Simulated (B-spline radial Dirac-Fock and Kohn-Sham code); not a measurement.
Dipole and non-dipole photoemission parameters of Fl 5p1/2

System: atomic flerovium in the configuration 1s2 2s2 2p6 3s2 3p6 3d10 4s2 4p6 4d10 4f14 5s2 5p6 5d10 5f14 6s2 6p6 6d10 7s2 7p2 (predicted ground configuration); threshold 754.6 eV (orbital energy of the model). Method: Dirac-Hartree-Slater photoionisation with a Latter tail; cross sections with all multipoles, angular parameters from the dipole term and its interference with E2. Computed with a radial atomic solver.

```
hν (eV)  σ (kb)       β      γ       δ
   1030    20.0   0.800  0.202   0.046
 1253.6    11.3   0.245  0.068   0.066
   1560    6.91  -0.007  0.403   0.041
   1790    5.52   0.065  0.762   0.010
   2000    4.77   0.217  1.039  -0.016
   2270       ?       ?      ?       ?
   2350    3.97   0.498  1.327  -0.049
   3010    3.14   0.923  1.421  -0.074
   5290    1.87   1.504  0.790  -0.064
   5370    1.84   1.512  0.769  -0.063
 5414.7    1.82   1.517  0.757  -0.063
   5600    1.75   1.535  0.709  -0.062
   6000    1.61   1.568  0.613  -0.059
   9430   0.912   1.687  0.144  -0.041
  10300   0.805   1.696  0.096  -0.039
  15000   0.450   1.701  0.087  -0.029
```

Q: Give the values at 2270 eV.

A: σ = 4.12 kb, β = 0.436, γ = 1.280, δ = -0.043.
